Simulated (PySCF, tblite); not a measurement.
Isomers of C6H4NO2 (doublet state). Method: GFN2-xTB as coded in tblite; computed harmonic values from a numerical Hessian at the method's own geometry, unscaled. This tight-binding method is rough: wavenumbers can miss measured ones by several per cent, in bad cases by 10 to 20. One conformer each. Open shells enter through the occupations alone, without spin polarisation, and single modes of such species can be off by tens of per cent.

Electronic energies: B3LYP/pcH-1 single points on the GFN2-xTB geometries (PySCF, gas phase).

```tsv
SMILES	electronic energy, lowest = 0 (kJ/mol)
N#CCC1=COC(=O)[CH]1	1.8
N#CCC1=[C]OC(=O)C1	179.3
N#C[CH]C1=COC(=O)C1	0.0
C=[C]c1cnc(C=O)o1	151.6
```

Problem. How do GFN2-xTB zero-point energies change the relative energies?

Solution. 
```csv
SMILES,ZPE (kJ/mol),of it from modes above 1550 cm⁻¹,electronic (kJ/mol),"with ZPE, lowest = 0 (kJ/mol)",lowest mode (cm⁻¹),rings
N#C[CH]C1=COC(=O)C1,223.7,97.6,0.0,0.0,95,1
N#CCC1=COC(=O)[CH]1,224.8,97.9,1.8,3.0,20i,1
C=[C]c1cnc(C=O)o1,219.0,94.1,151.6,146.9,103,1
N#CCC1=[C]OC(=O)C1,223.9,106.5,179.3,179.5,40,1
```

The zero-point energies span 5.8 kJ/mol, from `C=[C]c1cnc(C=O)o1` to `N#CCC1=COC(=O)[CH]1`. Slightly imaginary modes are left out of the zero-point energy: `N#CCC1=COC(=O)[CH]1` 19.6i cm⁻¹. The order is unchanged.

Problem. And how do the electronic energies of GFN2-xTB itself compare?

Solution. `N#C[CH]C1=COC(=O)C1` 0.0; `N#CCC1=COC(=O)[CH]1` 2.8; `C=[C]c1cnc(C=O)o1` 91.8; `N#CCC1=[C]OC(=O)C1` 167.3 kJ/mol, lowest = 0. Against the energies above, taken from the same isomer `N#C[CH]C1=COC(=O)C1`, the largest difference is 59.8 kJ/mol.

Problem. What do entropy and thermal enthalpy add at 298.15 K and 1 bar (rigid rotor, harmonic oscillator, one conformer each)?

Solution. 
```csv
SMILES,point group,symmetry number,S (J/(mol K)),H − H(0) (kJ/mol),ZPE + H − H(0) − TS (kJ/mol)
N#C[CH]C1=COC(=O)C1,Cs,1,372.6,23.02,135.6
C=[C]c1cnc(C=O)o1,Cs,1,378.0,23.89,130.1
N#CCC1=[C]OC(=O)C1,C1,1,382.4,23.56,133.5
```

S holds R ln(2S + 1) for the spin.

Not tabulated: `N#CCC1=COC(=O)[CH]1` (lowest mode only 20i cm⁻¹).

Wall-clock times with 13 atoms in the input: PySCF (4 runs), 58 to 69 s each. They ran on one thread of Arm Neoverse V1 or Arm Neoverse V2. The times give a sense of scale. The hosts were shared, so the times are rough.
